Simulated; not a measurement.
Reaction (substitution at a C–N bond): `NC(N)(F)F` + `N[SiH3]` → `NC(F)(F)N[SiH3]` + NH₃

Computed with an electronic-structure code on PBE0-D4/def2-TZVP structures; ΔE is electronic, products minus reactants. CCSD(T)/CBS adds triple-zeta CCSD(T) − MP2 to the extrapolated MP2 energy (def2 sets, frozen cores). This one scheme is used for every species. DFT in def2-TZVPP. Each species was taken in one conformer, which may not be the lowest.

```
             level  ΔE (kcal/mol)
            PBE-D4           -0.8
         r2SCAN-D4           -0.5
           PBE0-D4           -0.6
              PBE0            0.4
     HF/def2-TZVPP            1.6
SCS-MP2/def2-TZVPP           -0.7
CCSD(T)/def2-TZVPP           -0.9
     MP2/CBS(def2)           -1.2
```

Question: What does CCSD(T)/CBS give? (An estimate is asked.)

Answer: The calculation gave: -1.0 kcal/mol. The listed levels differ from it by 0.2, 0.5, 0.4, 1.4, 2.6, 0.3, 0.1, -0.2 kcal/mol.

Largest T1 diagnostic among the species: 0.011.

In def2-TZVPP, CCSD(T) changes the Hartree–Fock value by −2.5 kcal/mol (the triples alone add −0.4 kcal/mol) and MP2 changes it by −2.7 kcal/mol. The D4 term adds −1.8 kcal/mol with B3LYP and −1.0 kcal/mol with PBE0; it sums over pairs of atoms, weighted by their polarisabilities, and B3LYP, whose exchange is more repulsive, gets the larger term.

B3LYP here is the variant with VWN-RPA as its local correlation; programs differ in this.

CCSD(T)/CBS has its own doubt, a few kJ/mol and more with outer-core shells, so smaller differences from it don't rank the levels.

Wall times of runs on species here (4 to 12 atoms): PBE0-D4/def2-TZVPP single point (4 runs), 0.46 to 9.6 s each; r2SCAN-D4/def2-TZVPP single point (4 runs), 1.2 to 12 s each; PBE0-D4/def2-TZVP relaxation (4 runs), 2.4 to 92 s each; CCSD(T)/def2-TZVPP single point (4 runs), 1.6 s to 7.5 min each. They ran on 2 to 4 threads of various AMD EPYC, Arm Neoverse and Intel Xeon processors. The hosts were shared with other jobs. The program was a development build.
